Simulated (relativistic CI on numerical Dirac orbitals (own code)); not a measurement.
**Electric-dipole lines of Pa⁴⁵⁺**

Computed by Dirac-Coulomb-Breit CI, orbitals from a KLI potential per configuration, QED by a radiative potential, unscaled Slater integrals (own radial code, finite nucleus).

Configuration list (outside the closed core [Ar] 3d10): 4s2 4p6 4d10, 4s2 4p6 4d9 4f, 4s2 4p5 4d10 4f, 4s 4p6 4d10 4f, 4s2 4p6 4d9 5s, 4s2 4p6 4d9 5p, 4s2 4p6 4d9 5d, 4s2 4p5 4d10 5s, 4p6 4d10 4f2, 4p6 4d9 4f3, 4p5 4d10 4f3, 4p6 4d9 4f2 5s, 4p6 4d9 4f2 5p, 4p6 4d9 4f2 5d. Double excitations out of closed p, d and f shells are left out; levels of such configurations are missing from the list, as are those of other unlisted configurations, and high levels can miss mixing partners. These lack a partner that the ground configuration has and come out too high: 4s2 4p5 4d10 5s.

```
λ vac (nm)                      Lower                      Upper   A (s⁻¹)  log gf  S velocity/length
    2.3814  4s2 4p6 4d9 4f 3D°_2 [17]  4s2 4p5 4d10 4f 3D_3 [40]  3.16e+12    0.27               0.91
    2.3900  4s2 4p6 4d9 4f 3H°_5 [18]  4s2 4p5 4d10 4f 3G_4 [41]  5.71e+12    0.64               0.91
    2.3924  4s2 4p6 4d9 4f 3H°_4 [14]  4s2 4p5 4d10 4f 3G_3 [36]  5.93e+12    0.55               0.92
    2.4189  4s2 4p6 4d9 4f 3F°_3 [19]  4s2 4p5 4d10 4f 3D_3 [40]  3.30e+12    0.31               0.94
    2.9312  4s2 4p5 4d10 4f 3G_5 [26]  4s 4p6 4d10 4f 3F°_4 [56]  3.21e+12    0.57               0.95
    2.9357  4s2 4p5 4d10 4f 3G_4 [23]  4s 4p6 4d10 4f 3F°_3 [52]  3.23e+12    0.47               0.94
    3.2261      4s2 4p6 4d10 1S_0 [1]  4s2 4p6 4d9 4f 1P°_1 [21]  9.12e+12    0.63               0.69
    3.9684  4s2 4p6 4d9 4f 3F°_4 [10]  4s2 4p5 4d10 4f 3F_4 [28]  6.68e+11    0.15               0.89
    3.9903   4s2 4p6 4d9 4f 3H°_5 [4]  4s2 4p5 4d10 4f 3G_4 [23]  1.64e+12    0.55               0.86
    3.9945   4s2 4p6 4d9 4f 3H°_6 [8]  4s2 4p5 4d10 4f 3G_5 [26]  1.59e+12    0.62               0.87
    3.9972   4s2 4p6 4d9 4f 3F°_3 [6]  4s2 4p5 4d10 4f 3F_3 [25]  5.89e+11   -0.01               0.89
    3.9992  4s2 4p6 4d9 4f 3G°_5 [11]  4s2 4p5 4d10 4f 3F_4 [28]  1.20e+12    0.41               0.86
    4.0024   4s2 4p6 4d9 4f 3D°_2 [5]  4s2 4p5 4d10 4f 3D_2 [24]  7.63e+11   -0.04               0.89
    4.0089   4s2 4p6 4d9 4f 3G°_4 [7]  4s2 4p5 4d10 4f 3F_3 [25]  1.31e+12    0.34               0.87
    4.0263  4s2 4p6 4d9 4f 3F°_4 [10]  4s2 4p5 4d10 4f 1F_3 [27]  7.66e+11    0.11               0.86
    4.0524   4s2 4p6 4d9 4f 3F°_3 [6]  4s2 4p5 4d10 4f 3D_2 [24]  8.79e+11    0.03               0.86
    5.7769  4s2 4p6 4d9 5p 3F°_2 [37]   4s2 4p6 4d9 5d 3G_3 [67]  1.07e+12    0.57               1.01
    5.7930  4s2 4p6 4d9 5p 3F°_3 [35]   4s2 4p6 4d9 5d 3G_4 [53]  1.06e+12    0.68               1.02
    7.0985   4s2 4p6 4d9 5s 3D_3 [30]  4s2 4p6 4d9 5p 3F°_4 [42]  5.71e+11    0.59               1.00
    9.3404  4s2 4p6 4d9 5p 3F°_4 [42]   4s2 4p6 4d9 5d 3G_5 [59]  3.39e+11    0.69               1.00
```

Terms are leading LS components. Brackets give the number of a level in order of energy, since labels repeat. The list gives strong lines, with weight on those to low levels, among the lowest 200 of 2548 levels, so that lines to higher ones, which can be the strongest, are missing. Levels whose partners in the same complex of configurations lie outside the list can be far off, and so can their lines. Rates are taken at the computed energies, electric ones in the length gauge. A velocity-to-length ratio far from 1 marks an uncertain rate.

At this charge energies of transitions that change n are usually good to better than 1 %, and those within a shell (Δn = 0) to a few per cent.

LS names give the leading component of a level, which can be under half, so a name can repeat, a term be missing and a line seem to break the LS rules.

Run time: the run behind this took 3.2 s of wall time on one thread of Arm Neoverse N1. The host was shared with other jobs, which can slow a run.
